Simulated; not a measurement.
All-electron atom: Cl2+ in [Ne] 3s2 3p3. Method: non-relativistic Kohn-Sham, PBE, spin-polarised, spherical densities, point nucleus; open shells are filled with parallel spins first; computed with a radial shooting solver on a logarithmic mesh with Libxc functionals.

Unscreened Slater integrals over Kohn-Sham orbitals (cm^-1). They are taken over the spin-up orbitals. Empty in this configuration: 3d.

F0(3p,3p): 124670
F2(3p,3p): 63536
F0(3p,3s): 130430
G1(3p,3s): 87251
F0(3p,2p): 168900
F2(3p,2p): 30047
G0(3p,2p): 12101
G2(3p,2p): 12153
F0(3p,2s): 166670
G1(3p,2s): 9278.4
F0(3p,3d): 107320
F2(3p,3d): 51470
G1(3p,3d): 64541
G3(3p,3d): 38823
F0(3s,3s): 137110
F0(3s,2p): 181650
G1(3s,2p): 14001
F0(3s,2s): 179810
G0(3s,2s): 11205
F0(3s,3d): 111190
G2(3s,3d): 47941
F0(2p,2p): 494540
F2(2p,2p): 229620
F0(2p,2s): 465240
G1(2p,2s): 274510
F0(2p,3d): 130510
F2(2p,3d): 17279
G1(2p,3d): 9967.1
G3(2p,3d): 5589.3
F0(2s,2s): 445900
F0(2s,3d): 130370
G2(2s,3d): 8297.9
F0(3d,3d): 95340
F2(3d,3d): 45903
F4(3d,3d): 28955

Derived for the open shells (J is the average intra-shell exchange parameter used in DFT+U). 3p: J = F2/5 = 12710 cm^-1.

Time and hardware: the run behind this needed 0.2 s (wall time) on one thread (processor not recorded).
